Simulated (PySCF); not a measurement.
A series of related molecules.

All values: PBE0/pcSseg-1 (PySCF) at GFN2-xTB geometries, gas phase, one conformer each.

Question: Rank by the highest IAO charge on any atom, highest value first.
A. `COC1=C[SiH2][C@H]1CCCl`
B. `CC1=C[SiH2]O[C@H]1CCCl`
C. `C1=C([C@@H]([SiH2]1)CC[SiH2]Cl)C`
D. `C1C[C@H](C=1C)CCCl`
E. `CC1=C[SiH2][Si@H]1CCCl`
F. `C[C@@H]1C[SiH2][C@H]1CCCl`

Answer: B (+1.000 e), C (+0.805 e), A (+0.755 e), F (+0.726 e), E (+0.581 e), D (+0.162 e).

Question: Rank by the lowest IAO charge on any atom, highest value first.
A. `CC1=C[SiH2][C@@H]1[SiH2]CCl`
B. `O=CC1=C[SiH2][C@H]1CCCl`
C. `[SiH3]C1=C[SiH2][C@H]1CCCl`
D. `CC1=C[SiH2][C@H]1CC[SiH2]Cl`
E. `[SiH2]1[C@H](C(=C1)C)/C=C\Cl`
F. `CC1=CC[C@H]1CCCl`

Answer: B (-0.386 e), C (-0.408 e), F (-0.439 e), E (-0.454 e), D (-0.540 e), A (-0.655 e).

Question: Rank by HOMO energy, highest first.
A. `C[C@@H]1C[SiH2][C@H]1CCCl`
B. `CC1=C[SiH2][Si@H]1CCCl`
C. `CC1=C[SiH2][C@H]1CC[SiH2]Cl`
D. `CC1=C[SiH2][C@H]1/C=C\Cl`
E. `COC1=C[SiH2][C@H]1CCCl`

Answer: D (-6.72 eV), E (-6.99 eV), C (-7.29 eV), B (-7.47 eV), A (-7.67 eV).

All values together:

```tsv
SMILES	change	formula	μ (D)	HOMO (eV)	LUMO (eV)	lowest IAO charge (e)	highest IAO charge (e)	lowest Hirshfeld charge (e)	highest Hirshfeld charge (e)
CC1=C[SiH2][C@@H]1CCCl	parent	C6H11ClSi	2.52	-7.21	0.21	-0.455 (C)	+0.730 (Si)	-0.166 (C)	+0.302 (Si)
CC1=C[SiH2][C@H]1CC[SiH2]Cl	SiH2 inserted into a C-Cl bond	C6H13ClSi2	1.18	-7.29	0.06	-0.540 (C)	+0.805 (Si)	-0.164 (C)	+0.350 (Si)
COC1=C[SiH2][C@H]1CCCl	O inserted into a C-C bond	C6H11ClOSi	3.27	-6.99	0.15	-0.545 (C)	+0.755 (Si)	-0.201 (C)	+0.337 (Si)
CC1=C[SiH2][C@H]1C[SiH2]Cl	C replaced by Si	C5H11ClSi2	2.05	-7.41	-0.07	-0.542 (C)	+0.809 (Si)	-0.165 (C)	+0.346 (Si)
[SiH3]C1=C[SiH2][C@H]1CCCl	C replaced by Si	C5H11ClSi2	1.89	-7.65	-0.72	-0.408 (C)	+0.714 (Si)	-0.142 (C)	+0.334 (Si)
CC1=C[SiH2][Si@H]1CCCl	C replaced by Si	C5H11ClSi2	2.57	-7.47	-0.19	-0.533 (C)	+0.581 (Si)	-0.166 (C)	+0.247 (Si)
CC1=C[SiH2][C@H]1/C=C\Cl	C-C bond made double	C6H9ClSi	1.87	-6.72	-0.26	-0.454 (C)	+0.747 (Si)	-0.162 (C)	+0.341 (Si)
O=CC1=C[SiH2][C@H]1CCCl	CH2 replaced by C=O	C6H9ClOSi	3.96	-7.50	-2.21	-0.386 (O/C)	+0.726 (Si)	-0.211 (O)	+0.348 (Si)
C[C@@H]1C[SiH2][C@H]1CCCl	H2 added to a C-C multiple bond	C6H13ClSi	2.48	-7.67	0.16	-0.544 (C)	+0.726 (Si)	-0.165 (C)	+0.346 (Si)
CC1=C[SiH2]O[C@H]1CCCl	O inserted into a Si-C bond	C6H11ClOSi	2.96	-7.51	-0.22	-0.659 (O)	+1.000 (Si)	-0.227 (O)	+0.398 (Si)
CC1=C[SiH2][C@@H]1[SiH2]CCl	C replaced by Si	C5H11ClSi2	2.68	-7.20	-0.14	-0.655 (C)	+0.759 (Si)	-0.204 (C)	+0.338 (Si)
CC1=CC[C@H]1CCCl	Si replaced by C	C7H11Cl	1.97	-6.93	0.66	-0.439 (C)	+0.162 (H)	-0.117 (C)	+0.049 (H)
```

Conformers: `[CH3:1][C:2]1=[CH:3][SiH2:4][C@@H:5]1[CH2:6][CH2:7][Cl:8]` with Si4–C5–C6–C7 81°, C5–C6–C7–Cl8 -58°; `[CH3:1][C:2]1=[CH:3][SiH2:4][C@H:5]1[CH2:6][CH2:7][SiH2:8][Cl:9]` with Si4–C5–C6–C7 -73°, C5–C6–C7–Si8 177°, C6–C7–Si8–Cl9 54°; `[CH3:1][O:2][C:3]1=[CH:4][SiH2:5][C@H:6]1[CH2:7][CH2:8][Cl:9]` with C1–O2–C3–C4 0°, Si5–C6–C7–C8 172°, C6–C7–C8–Cl9 180°; `[CH3:1][C:2]1=[CH:3][SiH2:4][C@H:5]1[CH2:6][SiH2:7][Cl:8]` with Si4–C5–C6–Si7 -76°, C5–C6–Si7–Cl8 178°; `[SiH3:1][C:2]1=[CH:3][SiH2:4][C@H:5]1[CH2:6][CH2:7][Cl:8]` with Si4–C5–C6–C7 -71°, C5–C6–C7–Cl8 -64°; `[CH3:1][C:2]1=[CH:3][SiH2:4][Si@H:5]1[CH2:6][CH2:7][Cl:8]` with Si4–Si5–C6–C7 -96°, Si5–C6–C7–Cl8 54°; `[CH3:1][C:2]1=[CH:3][SiH2:4][C@H:5]1/[CH:6]=[CH:7]\[Cl:8]` with Si4–C5–C6–C7 -106°; `[O:1]=[CH:2][C:3]1=[CH:4][SiH2:5][C@H:6]1[CH2:7][CH2:8][Cl:9]` with O1–C2–C3–C4 -176°, Si5–C6–C7–C8 -71°, C6–C7–C8–Cl9 -62°; `[CH3:1][C@@H:2]1[CH2:3][SiH2:4][C@H:5]1[CH2:6][CH2:7][Cl:8]` with Si4–C5–C6–C7 175°, C5–C6–C7–Cl8 178°, C1–C2–C3–Si4 -131°, C2–C3–Si4–C5 7°, C3–Si4–C5–C6 -127°, C1–C2–C5–Si4 130°; `[CH3:1][C:2]1=[CH:3][SiH2:4][O:5][C@H:6]1[CH2:7][CH2:8][Cl:9]` with O5–C6–C7–C8 -55°, C6–C7–C8–Cl9 179°; `[CH3:1][C:2]1=[CH:3][SiH2:4][C@@H:5]1[SiH2:6][CH2:7][Cl:8]` with Si4–C5–Si6–C7 69°, C5–Si6–C7–Cl8 -176°; `[CH3:1][C:2]1=[CH:3][CH2:4][C@H:5]1[CH2:6][CH2:7][Cl:8]` with C4–C5–C6–C7 -74°, C5–C6–C7–Cl8 -67°.

Question: Give the shifts from the parent, `CC1=C[SiH2][C@@H]1CCCl`.

Answer: 
| SMILES | change in μ (D) | change in HOMO (eV) | change in LUMO (eV) |
| --- | --- | --- | --- |
| CC1=C[SiH2][C@H]1CC[SiH2]Cl | -1.34 | -0.08 | -0.15 |
| COC1=C[SiH2][C@H]1CCCl | +0.75 | +0.22 | -0.06 |
| CC1=C[SiH2][C@H]1C[SiH2]Cl | -0.47 | -0.20 | -0.28 |
| [SiH3]C1=C[SiH2][C@H]1CCCl | -0.63 | -0.44 | -0.93 |
| CC1=C[SiH2][Si@H]1CCCl | +0.05 | -0.26 | -0.40 |
| CC1=C[SiH2][C@H]1/C=C\Cl | -0.65 | +0.49 | -0.47 |
| O=CC1=C[SiH2][C@H]1CCCl | +1.44 | -0.29 | -2.42 |
| C[C@@H]1C[SiH2][C@H]1CCCl | -0.04 | -0.46 | -0.05 |
| CC1=C[SiH2]O[C@H]1CCCl | +0.44 | -0.30 | -0.43 |
| CC1=C[SiH2][C@@H]1[SiH2]CCl | +0.16 | +0.01 | -0.35 |
| CC1=CC[C@H]1CCCl | -0.55 | +0.28 | +0.45 |

Cost: 12 timed runs behind this (PBE0/pcSseg-1 NMR shielding; inputs of 17 to 22 atoms) took 46 s to 2 min of wall time each (median 76 s), on one thread of various Arm Neoverse and Intel Xeon processors. The hosts were shared with other jobs, which can slow a run.
